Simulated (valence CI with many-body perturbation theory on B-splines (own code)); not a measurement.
E1 transitions of Md⁹⁵⁺

Computed by configuration interaction combined with many-body perturbation theory (CI+MBPT): four valence electrons over a frozen Dirac-Fock core [He], radial functions for each j: 11 s, 11 p, 9 d, 7 f, 5 g, 2 h, 1 i, with the one-electron correlation potential Σ1, the two-electron term Σ2, the three-electron term Σ3, Breit, model QED; selected CI, second order for the rest (own B-spline code, finite nucleus).

No measured spectrum was set against this ion. As an estimate, large intervals hold to a few tenths of a per cent, small ones and those within an open d or f shell to about a per cent. Among the levels kept, up to 330 cm⁻¹ of a level comes from second order outside the variational space, and about a tenth of that is noise between levels of different J, which matters for small intervals.

Lines 151 to 200 of 251 in falling wavelength, among levels below 2310.1 Ry, chosen from the strongest by gf and those to the six lowest levels. Wavelengths and rates use the calculated energies. Electric multipoles are in the length gauge, E1 and E2 with the static RPA response of the core. Weak lines are less certain than strong ones. Lines between different terms over intervals too small for the method are left out, as are lines whose strength nearly cancels. The highest levels of a list are the least certain.

Levels are named by their leading jj configuration (3d3/2^4 stands for four electrons in 3d with j = 3/2), which in mixed levels can hold well under half, so a name can repeat and another be missing. Letters in brackets count levels of one name in rising energy.

```tsv
λ vac (Å)	Upper	Lower	A (s⁻¹)	S (a.u.) with core polarisation	S without
0.7328	(2s 2p1/2^2 3p1/2) J=0	(2s^2 2p1/2 2p3/2) J=1	5.70e+12	1.11e-06	1.11e-06
0.7310	(2s 2p1/2 2p3/2 3p1/2) J=2 [c]	(2s^2 2p3/2^2) J=2	5.97e+11	5.76e-07	5.75e-07
0.7270	(2s 2p1/2 2p3/2 3p1/2) J=1 [c]	(2s^2 2p3/2^2) J=2	2.46e+12	1.40e-06	1.40e-06
0.7010	(2s^2 2p1/2 3p3/2) J=2	(2s 2p1/2^2 2p3/2) J=1	7.76e+11	6.60e-07	6.60e-07
0.7009	(2s^2 2p1/2 3p3/2) J=1	(2s 2p1/2^2 2p3/2) J=1	2.33e+11	1.19e-07	1.19e-07
0.6955	(2s^2 2p1/2 3p3/2) J=2	(2s 2p1/2^2 2p3/2) J=2	1.87e+11	1.55e-07	1.55e-07
0.6785	(2s 2p1/2^2 3d3/2) J=1	(2s 2p1/2^2 2p3/2) J=1	7.46e+14	3.45e-04	3.45e-04
0.6784	(2s 2p1/2^2 3d3/2) J=2	(2s 2p1/2^2 2p3/2) J=1	6.47e+13	4.98e-05	4.99e-05
0.6744	(2s^2 2p1/2 4d3/2) J=1	(2s^2 2p3/2^2) J=2	3.47e+11	1.58e-07	1.58e-07
0.6738	(2s^2 2p3/2 3d3/2) J=1	(2s^2 2p3/2^2) J=0	5.80e+14	2.63e-04	2.63e-04
0.6734	(2s 2p1/2^2 3d3/2) J=1	(2s 2p1/2^2 2p3/2) J=2	1.58e+14	7.13e-05	7.13e-05
0.6733	(2s 2p1/2^2 3d3/2) J=2	(2s 2p1/2^2 2p3/2) J=2	8.97e+14	6.75e-04	6.75e-04
0.6730	(2s^2 2p1/2 3d3/2) J=2	(2s^2 2p1/2 2p3/2) J=2	8.54e+14	6.42e-04	6.43e-04
0.6725	(2s^2 2p1/2 3d3/2) J=2	(2s^2 2p1/2 2p3/2) J=1	9.57e+13	7.18e-05	7.18e-05
0.6719	(2s^2 2p1/2 3d3/2) J=1	(2s^2 2p1/2 2p3/2) J=2	1.53e+14	6.89e-05	6.89e-05
0.6714	(2s^2 2p1/2 3d3/2) J=1	(2s^2 2p1/2 2p3/2) J=1	7.96e+14	3.57e-04	3.57e-04
0.6707	(2s^2 2p3/2 3d3/2) J=2	(2s^2 2p3/2^2) J=2	6.56e+14	4.89e-04	4.89e-04
0.6705	(2s^2 2p3/2 3d3/2) J=3	(2s^2 2p3/2^2) J=2	2.55e+14	2.66e-04	2.66e-04
0.6701	(2s^2 2p3/2 3d3/2) J=1	(2s^2 2p3/2^2) J=2	1.02e+15	4.54e-04	4.54e-04
0.6621	(2s 2p1/2^2 3d5/2) J=2	(2s 2p1/2^2 2p3/2) J=1	4.96e+15	3.55e-03	3.55e-03
0.6591	(2s 2p1/2^2 3p3/2) J=2	(2s^2 2p1/2 2p3/2) J=2	4.34e+13	3.07e-05	3.07e-05
0.6586	(2s 2p1/2^2 3p3/2) J=2	(2s^2 2p1/2 2p3/2) J=1	3.80e+14	2.68e-04	2.68e-04
0.6585	(2s 2p1/2^2 3p3/2) J=1	(2s^2 2p1/2 2p3/2) J=2	2.52e+11	1.06e-07	1.06e-07
0.6580	(2s 2p1/2^2 3p3/2) J=1	(2s^2 2p1/2 2p3/2) J=1	4.31e+11	1.82e-07	1.82e-07
0.6580	(2s 2p1/2^2 3d5/2) J=3	(2s 2p1/2^2 2p3/2) J=2	5.54e+15	5.45e-03	5.46e-03
0.6572	(2s 2p1/2^2 3d5/2) J=2	(2s 2p1/2^2 2p3/2) J=2	5.05e+14	3.54e-04	3.54e-04
0.6571	(2s^2 2p1/2 3d5/2) J=3	(2s^2 2p1/2 2p3/2) J=2	5.55e+15	5.44e-03	5.44e-03
0.6570	(2s^2 2p1/2 3d5/2) J=2	(2s^2 2p1/2 2p3/2) J=2	5.27e+14	3.69e-04	3.69e-04
0.6565	(2s^2 2p1/2 3d5/2) J=2	(2s^2 2p1/2 2p3/2) J=1	4.68e+15	3.27e-03	3.27e-03
0.5556	(2s^2 2p3/2 3p1/2) J=2	(2s 2p1/2^2 2p3/2) J=1	6.65e+12	2.81e-06	2.81e-06
0.5556	(2s^2 2p3/2 3p1/2) J=1	(2s 2p1/2^2 2p3/2) J=1	2.18e+12	5.53e-07	5.53e-07
0.5522	(2s^2 2p3/2 3p1/2) J=2	(2s 2p1/2^2 2p3/2) J=2	3.77e+12	1.57e-06	1.57e-06
0.5522	(2s^2 2p3/2 3p1/2) J=1	(2s 2p1/2^2 2p3/2) J=2	6.86e+12	1.71e-06	1.71e-06
0.5515	(2s 2p1/2 2p3/2 3s) J=2 [a]	(2s 2p1/2^2 2p3/2) J=1	2.78e+12	1.15e-06	1.15e-06
0.5504	(2s 2p1/2 2p3/2 3s) J=1 [a]	(2s 2p1/2^2 2p3/2) J=1	4.38e+11	1.08e-07	1.08e-07
0.5495	(2s 2p1/2 2p3/2 3s) J=2 [b]	(2s 2p1/2^2 2p3/2) J=1	2.61e+13	1.07e-05	1.07e-05
0.5482	(2s 2p1/2 2p3/2 3s) J=2 [a]	(2s 2p1/2^2 2p3/2) J=2	1.21e+14	4.93e-05	4.92e-05
0.5472	(2s 2p1/2 2p3/2 3s) J=1 [b]	(2s 2p1/2^2 2p3/2) J=1	1.78e+14	4.32e-05	4.31e-05
0.5472	(2s 2p1/2 2p3/2 3s) J=3	(2s 2p1/2^2 2p3/2) J=2	2.28e+14	1.29e-04	1.29e-04
0.5472	(2s 2p1/2 2p3/2 3s) J=0	(2s 2p1/2^2 2p3/2) J=1	2.18e+14	1.77e-05	1.76e-05
0.5470	(2s 2p1/2 2p3/2 3s) J=1 [a]	(2s 2p1/2^2 2p3/2) J=2	1.88e+14	4.56e-05	4.55e-05
0.5468	(2s^2 2p1/2 3s) J=1	(2s^2 2p1/2^2) J=0	1.98e+14	4.80e-05	4.79e-05
0.5468	(2s 2p1/2 2p3/2 3s) J=2 [c]	(2s 2p1/2^2 2p3/2) J=1	1.75e+14	7.05e-05	7.03e-05
0.5467	(2s 2p1/2 2p3/2 3s) J=1 [c]	(2s 2p1/2^2 2p3/2) J=1	4.84e+13	1.17e-05	1.17e-05
0.5461	(2s 2p1/2 2p3/2 3s) J=2 [b]	(2s 2p1/2^2 2p3/2) J=2	9.78e+13	3.93e-05	3.92e-05
0.5443	(2s^2 2p3/2 3s) J=2	(2s^2 2p1/2 2p3/2) J=2	1.35e+14	5.38e-05	5.36e-05
0.5440	(2s^2 2p3/2 3s) J=2	(2s^2 2p1/2 2p3/2) J=1	1.28e+14	5.07e-05	5.06e-05
0.5440	(2s^2 2p3/2 3s) J=1	(2s^2 2p1/2 2p3/2) J=2	2.20e+14	5.24e-05	5.22e-05
0.5437	(2s^2 2p3/2 3s) J=1	(2s^2 2p1/2 2p3/2) J=1	5.06e+13	1.20e-05	1.20e-05
0.5435	(2s 2p1/2 2p3/2 3s) J=2 [c]	(2s 2p1/2^2 2p3/2) J=2	2.19e+11	8.68e-08	8.61e-08
```

Cost: the calculation behind this took 4.1 min (wall time) on one thread of Intel Xeon Platinum 8259CL (Skylake/Cascade Lake). The host was shared, so the time is rough.
